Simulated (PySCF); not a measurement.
The aim was a calculation of H₄Si, charge +1, doublet, at a square-planar geometry from GFN2-xTB that is not the cation's lowest structure (a state made from the parent by changing its charge; the spin is typed, not shown lowest) with M062X/cc-pVTZ in PySCF.

Here is a job for PySCF.
```python
from pyscf import gto, scf, dft

mol = gto.M(
    atom='''
Si    0.00000000   -0.00000000   -0.00000000
H     0.02874448    1.07228532    1.06628774
H    -0.02752798   -1.06593260    1.07267027
H     0.02752798    1.06593260   -1.07267027
H    -0.02874448   -1.07228532   -1.06628774
''',
    basis='cc-pvtz',
    charge=1,
    spin=1,
    verbose=4,
)

mf = dft.UKS(mol)
mf.xc = 'm062x'
mf.grids.level = 0
mf.kernel()
mf.analyze()
```

Output, abridged:

```
PySCF version 2.14.0

[INPUT] verbose = 4
[INPUT] num. atoms = 5
[INPUT] num. electrons = 17
[INPUT] charge = 1
[INPUT] spin (= nelec alpha-beta = 2S) = 1
[INPUT] symmetry False subgroup None
[INPUT] Mole.unit = angstrom
[INPUT] Symbol           X                Y                Z      unit          X                Y                Z       unit  Magmom
[...]
nuclear repulsion = 20.9324215267428
number of shells = 33
number of NR pGTOs = 123
number of NR cGTOs = 90
basis = cc-pvtz
ecp = {}

******** <class 'pyscf.dft.uks.UKS'> ********
method = UKS
initial guess = minao
damping factor = 0
level_shift factor = 0
DIIS = <class 'pyscf.scf.diis.CDIIS'>
diis_start_cycle = 1
diis_space = 8
diis_damp = 0
SCF conv_tol = 1e-09
SCF conv_tol_grad = None
SCF max_cycles = 50
direct_scf = True
direct_scf_tol = 1e-13
number electrons alpha = 9  beta = 8
XC library pyscf.dft.libxc version 7.1.2
    S. Lehtola, C. Steigemann, M. J. T. Oliveira, and M. A. L. Marques,  SoftwareX 7, 1–5 (2018)
XC functionals = m062x
    Y. Zhao and D. G. Truhlar,  Theor. Chem. Acc. 120, 215 (2008)
    Y. Zhao and D. G. Truhlar,  Theor. Chem. Acc. 120, 215 (2008)
radial grids:
    Treutler-Ahlrichs [JCP 102, 346 (1995); DOI:10.1063/1.469408] (M4) radial grids

becke partition: Becke, JCP 88, 2547 (1988); DOI:10.1063/1.454033
pruning grids: <function nwchem_prune>
grids dens level: 0
symmetrized grids: False
atomic radii adjust function: <function treutler_atomic_radii_adjust>
small_rho_cutoff = 0
Set gradient conv threshold to 3.16228e-05
tot grids = 4104
init E= -291.442718219346

cycle= 1 E= -291.271017768131  delta_E= 0.172  |g|= 0.203  |ddm|= 0.909
cycle= 2 E= -291.304843605162  delta_E= -0.0338  |g|= 0.0838  |ddm|= 0.322
cycle= 3 E= -291.308341480152  delta_E= -0.0035  |g|= 0.0147  |ddm|= 0.0548
cycle= 4 E= -291.308559519061  delta_E= -0.000218  |g|= 0.00375  |ddm|= 0.0264
cycle= 5 E= -291.30857454734  delta_E= -1.5e-05  |g|= 0.00134  |ddm|= 0.00647
cycle= 6 E= -291.308577243455  delta_E= -2.7e-06  |g|= 0.000213  |ddm|= 0.00319
cycle= 7 E= -291.308577298744  delta_E= -5.53e-08  |g|= 3.17e-05  |ddm|= 0.000534
cycle= 8 E= -291.308577299501  delta_E= -7.57e-10  |g|= 3.15e-06  |ddm|= 7.76e-05
Extra cycle  E= -291.308577299513  delta_E= -1.16e-11  |g|= 9.9e-07  |ddm|= 4.54e-06
converged SCF energy = -291.308577299513  <S^2> = 0.76310172  2S+1 = 2.0130591
**** SCF Summaries ****
Total Energy =                        -291.308577299512706
[...]
spin_pop of  1 H 3dyz      0.00027
spin_pop of  1 H 3dz^2     0.00001
spin_pop of  1 H 3dxz      0.00000
spin_pop of  1 H 3dx2-y2    0.00002
spin_pop of  2 H 1s        0.28598
spin_pop of  2 H 2s        0.00168
spin_pop of  2 H 3s        0.00113
spin_pop of  2 H 2px       0.00000
spin_pop of  2 H 2py       0.00095
spin_pop of  2 H 2pz       0.00097
spin_pop of  2 H 3px       0.00000
spin_pop of  2 H 3py       0.00003
spin_pop of  2 H 3pz       0.00003
spin_pop of  2 H 3dxy      0.00000
spin_pop of  2 H 3dyz      0.00027
spin_pop of  2 H 3dz^2     0.00001
spin_pop of  2 H 3dxz      0.00000
spin_pop of  2 H 3dx2-y2    0.00002
spin_pop of  3 H 1s        0.28598
spin_pop of  3 H 2s        0.00168
spin_pop of  3 H 3s        0.00113
spin_pop of  3 H 2px       0.00000
spin_pop of  3 H 2py       0.00095
spin_pop of  3 H 2pz       0.00097
spin_pop of  3 H 3px       0.00000
spin_pop of  3 H 3py       0.00003
spin_pop of  3 H 3pz       0.00003
spin_pop of  3 H 3dxy      0.00000
spin_pop of  3 H 3dyz      0.00027
spin_pop of  3 H 3dz^2     0.00001
spin_pop of  3 H 3dxz      0.00000
spin_pop of  3 H 3dx2-y2    0.00002
spin_pop of  4 H 1s        0.28597
spin_pop of  4 H 2s        0.00168
spin_pop of  4 H 3s        0.00113
spin_pop of  4 H 2px       0.00000
spin_pop of  4 H 2py       0.00097
spin_pop of  4 H 2pz       0.00095
spin_pop of  4 H 3px       0.00000
spin_pop of  4 H 3py       0.00003
spin_pop of  4 H 3pz       0.00003
spin_pop of  4 H 3dxy      0.00000
spin_pop of  4 H 3dyz      0.00027
spin_pop of  4 H 3dz^2     0.00001
spin_pop of  4 H 3dxz      0.00000
spin_pop of  4 H 3dx2-y2    0.00002
 ** Mulliken Spin Density (per atom)  **
spin density of  0 Si =     -0.16429
spin density of  1 H =      0.29107
spin density of  2 H =      0.29108
spin density of  3 H =      0.29108
spin density of  4 H =      0.29107
 ** Mulliken pop alpha/beta on meta-lowdin orthogonal AOs **
 ** Mulliken pop       alpha | beta **
In total             9.00000 | 8.00000
 ** Mulliken atomic charges   ( Nelec_alpha | Nelec_beta ) **
charge of  0Si =      0.73431  (     6.55070      6.71499 )
charge of  1H =      0.06642  (     0.61232      0.32125 )
charge of  2H =      0.06642  (     0.61233      0.32125 )
charge of  3H =      0.06642  (     0.61233      0.32125 )
charge of  4H =      0.06642  (     0.61232      0.32125 )

WARN: System has nonzero charge 1; the dipole moment is origin-dependent.
Location of origin: [0. 0. 0.]

Dipole moment(X, Y, Z, Debye):  0.00000, -0.00000, -0.00000
```

**Question.** Why isn't this the intended calculation, and what should change?

**Answer.** grids.level = 0 is too coarse. The run ends without an error, but with the wrong result: -291.30858 Eh against -291.38838 Eh for the correct input (50.08 kcal/mol). Signs: electrons on the grid 16.997 in place of 17.000. Mend: leave the default.
```diff
 mf.xc = 'm062x'
-mf.grids.level = 0
 mf.kernel()
```
